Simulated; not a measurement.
Values are calculated unless marked as measured or tabulated.
Species: Al9+. Configuration: 1s1 2s2 3d1 (not the ground configuration). Level of theory: scalar-relativistic Kohn-Sham, RPBE, spin-polarised, spherical densities, point nucleus; open shells are filled with parallel spins first (a radial shooting solver on a logarithmic mesh with Libxc functionals).

Normalised radial functions P(r) = r R(r), r in bohr:

```
   r/bohr * 2s up, o 2s down (the largest magnitude, 1.51, reaches the edge; | marks zero, & curves that meet)
 0.006584                             |  &
 0.009067                             |   &
  0.01259                             |     &
  0.01733                             |       &
  0.02387                             |        &
  0.03287                             |          &
  0.04527                             |            &
  0.06284                             |            *o
  0.08654                             |           &
   0.1192                             |      &
   0.1641                           *o|
   0.2278                &            |
   0.3138      &                      |
   0.4321  &                          |
    0.595       &                     |
    0.826                 &           |
    1.138                         &   |
    1.567                            &|
    2.157                             &
    2.995                             &
```

2s up: eigenvalue -415.99 eV, 1 radial node at r = 0.156 bohr, <r> = 0.495 bohr, 90 % of the charge inside 0.758 bohr. 2s down: eigenvalue -409.95 eV, 1 radial node at r = 0.158 bohr, <r> = 0.497 bohr, 90 % of the charge inside 0.761 bohr.

Time and hardware: the run behind this took 0.06 s on one thread (processor not recorded).
